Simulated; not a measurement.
The californium ion Cf4+, 94 electrons, occupied as [Rn] 5f7 7p1 (not the ground configuration).

Calculated with a radial shooting solver on a logarithmic mesh with Libxc functionals: scalar-relativistic Kohn-Sham, r2SCAN, spin-polarised, spherical densities, finite nucleus; open shells are filled with parallel spins first (spin-orbit coupling, left out, can overturn this in heavy ions); meta-GGA in the generalised Kohn-Sham scheme; Fermi nuclear charge, rms radius 5.84 fm (estimated from 0.836 A^(1/3) + 0.57 fm).

Energy parts (hartree):
part                       energy
total                 -32913.1638
kinetic                39790.3021
electron-nucleus      -84120.7961
Hartree                11945.5757
exchange-correlation    -528.2456

Orbitals (lengths in bohr, moments of r in powers of bohr; <r^-3> diverges for s and p1/2; r(90%) holds 90 % of the orbital's charge):
orbital  occ.  eigenvalue (hartree)  <r^-3>  r(90%)
1s up       1             -4986.487       -  0.0231
1s down     1             -4986.487       -  0.0231
2s up       1             -958.8249       -  0.0815
2s down     1             -958.8249       -  0.0815
2p up       3             -778.1178   62480  0.0809
2p down     3             -778.1170   62480  0.0809
3s up       1             -249.1376       -   0.197
3s down     1             -249.0817       -   0.197
3p up       3             -199.5588   15570   0.210
3p down     3             -199.4995   15580   0.210
3d up       5             -160.5050    1621   0.198
3d down     5             -160.4596    1622   0.198
4s up       1             -67.65372       -   0.412
4s down     1             -67.62814       -   0.413
4p up       3             -51.44646    4240   0.452
4p down     3             -51.43074    4234   0.452
4d up       5             -36.50132   408.0   0.479
4d down     5             -36.48080   407.5   0.479
4f up       7             -21.23328   93.33   0.485
4f down     7             -21.18741   93.26   0.485
5s up       1             -17.14081       -   0.833
5s down     1             -16.98643       -   0.829
5p up       3             -12.01939    1058   0.946
5p down     3             -11.80818    1077   0.942
5d up       5              -6.93443   86.55    1.11
5d down     5              -6.68440   88.03    1.11
5f up       7              -2.20760   11.72    1.60
5f down     0              -1.96489   11.46    1.65
6s up       1              -4.07189       -    1.76
6s down     1              -3.88905       -    1.80
6p up       3              -2.71460   204.1    2.13
6p down     3              -2.59640   188.4    2.18
6d up       0              -1.45364   11.41    2.98
6d down     0              -1.36107   11.36    2.95
6f up       0              -0.65475  0.8057    5.16
7s up       0              -1.34391       -    3.88
7s down     0              -1.21440       -    3.87
7p up       1              -1.02593   39.28    4.59

The highest occupied level is 7p up at -27.917 eV. The configuration is held as typed, so some empty levels lie below it. The spin density at the nucleus is -5.8 e/bohr^3 (1s -0.6, 2s -2.6, 3s -53.8, 4s 70.1, 5s -201.6, 6s 182.6). The density falls to 0.001 e/bohr^3 at r = 4.27 bohr. Spin moment in Bohr magnetons: 8.

The run behind this took 0.4 s of wall time on one thread (processor not recorded).
